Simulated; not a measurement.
Correlation energies from several functionals, in hartree. Species: Th79+ [Ne] 3s1; As29+ [He] 2s2. Calculated with a radial shooting solver on a logarithmic mesh with Libxc functionals: non-relativistic Kohn-Sham, PBE, spin-polarised, spherical densities, point nucleus. Every spin shell is full or empty, so the densities are truly spherical. Functionals are evaluated on that one density, not self-consistently.

functional     Th79+     As29+
PW92         -1.5682  -0.47300
PZ           -1.5741  -0.47400
Chachiyo     -1.5610  -0.46916
PBE         -0.46835  -0.11153
LYP         -0.56956  -0.14131
PW91        -0.60895  -0.14858
AM05         -1.4215  -0.41520
OP (B88)    -0.54482  -0.16771
TPSS        -0.47063  -0.11383
SCAN        -0.47869  -0.12001

Cost: of two timed runs behind this, the shorter took 0.08 s of wall time and the longer 0.11 s, on one thread of Intel Xeon Platinum 8375C. The hosts were shared with other jobs, which can slow a run.
